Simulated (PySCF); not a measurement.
Job file and geometry (Å, from GFN2-xTB) of an NMR shielding run on `[H]/N=C(/CCS[SiH3])N=C`, C₄H₁₀N₂SSi, PySCF 2.14.0, density-fitted response routines, GIAO PBE0/pcSseg-1 NMR shielding, non-relativistic, gas phase; density fitting, a coarse starting grid and PySCF grid level 2 are the driver's defaults:

```
$ OMP_NUM_THREADS=1 python probes_run.py task.json out

{"job": {"kind": "nmr", "xc": "PBE0", "basis": "pcSseg-1"}, "charge": 0, "multiplicity": 1}
C     -3.193297     0.019090     0.256881
N     -2.004276    -0.260558     0.514046
C     -0.847570    -0.017412    -0.168135
N     -0.161143     1.042172    -0.064434
C     -0.338060    -1.188685    -0.960474
C      0.997599    -0.912050    -1.630002
S      2.388803    -0.958946    -0.452670
Si     2.482057     1.059144     0.291966
H     -3.527319     0.510109    -0.660080
H     -3.952524    -0.241701     0.982554
H     -0.582470     1.776596     0.497838
H     -1.090800    -1.438627    -1.716152
H     -0.245054    -2.046957    -0.290343
H      1.213204    -1.691100    -2.360807
H      0.993063     0.059302    -2.119989
H      3.916751     1.151909     0.578908
H      1.777685     1.181864     1.557605
H      2.164592     1.962166    -0.797888
```

Task: Write the output of this run.

Result: 
```
coarse grid: 15920 points
cycle   1  E = -954.8621941785  dE =  9.823e-01  |g| = 4.763e-01  |ddm| = 3.877e+00
cycle   2  E = -954.7959867053  dE =  6.621e-02  |g| = 7.386e-01  |ddm| = 1.215e+00
cycle   3  E = -954.9162202721  dE = -1.202e-01  |g| = 1.225e-01  |ddm| = 7.527e-01
cycle   4  E = -954.9193485564  dE = -3.128e-03  |g| = 5.259e-02  |ddm| = 1.644e-01
cycle   5  E = -954.9198591080  dE = -5.106e-04  |g| = 2.220e-02  |ddm| = 5.338e-02
cycle   6  E = -954.9199620073  dE = -1.029e-04  |g| = 4.518e-03  |ddm| = 1.762e-02
cycle   7  E = -954.9199665596  dE = -4.552e-06  |g| = 9.756e-04  |ddm| = 4.925e-03
final grid: 144208 points
cycle   8  E = -954.9655831099  dE = -3.528e-05  |g| = 8.506e-03  |ddm| = 3.095e-02
cycle   9  E = -954.9655723341  dE =  1.078e-05  |g| = 1.082e-02  |ddm| = 1.769e-02
cycle  10  E = -954.9656000277  dE = -2.769e-05  |g| = 1.461e-03  |ddm| = 1.087e-02
cycle  11  E = -954.9656005476  dE = -5.199e-07  |g| = 3.135e-04  |ddm| = 1.411e-03
cycle  12  E = -954.9656005672  dE = -1.959e-08  |g| = 1.154e-04  |ddm| = 3.705e-04
cycle  13  E = -954.9656005704  dE = -3.232e-09  |g| = 3.190e-05  |ddm| = 1.317e-04
cycle  14  E = -954.9656005707  dE = -2.133e-10  |g| = 7.825e-06  |ddm| = 3.670e-05
converged SCF energy = -954.9656005707

GIAO shielding tensors (ppm)
atom      isotropic    diamagn.    paramagn.     s11        s22        s33       span
  0 C       37.343     253.620    -216.277    -42.544     16.186    138.387    180.931
  1 N     -160.636     335.208    -495.844   -451.005   -182.624    151.722    602.726
  2 C       12.439     252.645    -240.205    -79.593     11.747    105.164    184.757
  3 N        5.381     327.984    -322.604   -189.519     -0.313    205.974    395.493
  4 C      144.033     250.022    -105.989    124.133    139.728    168.238     44.104
  5 C      155.838     248.685     -92.847    141.208    151.827    174.478     33.270
  6 S      671.025    1056.907    -385.882    484.195    608.026    920.855    436.660
  7 Si     406.276     877.172    -470.896    353.651    397.830    467.347    113.696
  8 H       24.210      30.117      -5.907     21.670     23.644     27.314      5.644
  9 H       24.486      28.385      -3.898     23.106     24.326     26.028      2.922
 10 H       24.798      34.927     -10.129     21.646     24.732     28.017      6.371
 11 H       29.416      30.680      -1.264     24.333     27.902     36.012     11.679
 12 H       28.775      30.444      -1.669     25.205     28.282     32.838      7.633
 13 H       29.001      29.243      -0.242     22.090     27.976     36.936     14.846
 14 H       28.651      31.150      -2.499     24.548     27.308     34.097      9.549
 15 H       27.046      27.731      -0.685     22.694     25.135     33.310     10.616
 16 H       26.880      29.567      -2.687     23.016     25.977     31.645      8.629
 17 H       26.463      28.948      -2.485     23.358     25.032     31.000      7.642
```

Task: Turn these shieldings into chemical shifts. Chemical shifts δ = σref − σ; $^{13}$C (σref 186.93) and $^{29}$Si (σref 349.16) and $^{1}$H (σref 31.72) against TMS; $^{15}$N (σref 267.73) against NH3; $^{33}$S (σref 503.73) vs CS2, all at this level.

Result: Averaging equivalent atoms: C 2: 174.5; C 0: 149.6; C 4: 42.9; C 5: 31.1; N 1: 428.4; N 3: 262.3; S 6: -167; Si 7: -57.1; H 8: 7.51; H 9: 7.23; H 10: 6.92; H 15/16/17: 4.92; H 13/14: 2.89; H 11/12: 2.62 ppm. Experimental scales use liquid or dissolved standards, which lie at an offset from isolated NH3 (liquid NH3: subtract about 20 ppm). Unscaled 15N shifts of sp2 nitrogen come out 20 to 40 ppm too high even then.

Size and cost of the density-fitted run: 200 basis functions, 34 s wall time on 1 thread of an Intel Xeon Platinum 8488C, shared host; peak memory 0.97 GiB.
